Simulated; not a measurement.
Reaction (redistribution): `[CH3][GeH]([SH])[Cl]` + `CNB(F)F` → `[CH3][GeH]([F])[Cl]` + `CNB(F)S`

Calculated with an electronic-structure code (gas phase, PBE0-D4/def2-TZVP geometries, no zero-point term in ΔE). CBS: MP2 limit from def2 TZ/QZ plus the TZ coupled-cluster correction, frozen cores. For Ge outer-core shells are correlated without core-valence functions, which leaves a few kJ/mol of doubt a bond. Scalar relativity is left out up to krypton. One conformer a species, not always the lowest.

| species | CCSD(T)/CBS(def2) energy (Eh) |
| --- | --- |
| `[CH3][GeH]([SH])[Cl]` | -2974.80654 |
| `CNB(F)F` | -319.70892 |
| `[CH3][GeH]([F])[Cl]` | -2676.23424 |
| `CNB(F)S` | -618.25562 |

(1) Work out ΔE.

Largest T1 diagnostic among the species: 0.012.

## Answers

(1) ΔE = (-2676.23424) + (-618.25562) − (-2974.80654) − (-319.70892) = 0.02560 Eh = +67.2 kJ/mol.

In def2-TZVPP, CCSD(T) changes the Hartree–Fock value by −5.4 kJ/mol (the triples alone add −1.6 kJ/mol) and MP2 changes it by −5.3 kJ/mol. From PBE to PBE0 (25 % exact exchange), in def2-TZVPP and without D4, ΔE moves by +5.4 kJ/mol.

Wall times of runs on species here: CCSD(T)/def2-TZVPP single point (4 runs), 2.6 s to 1.8 min each. They ran on 2 to 4 threads of AMD EPYC 7R13 or Intel Xeon Platinum 8488C (where recorded), plus one NVIDIA H100 GPU for one of the runs. Some shared hosts and GPUs; development build.
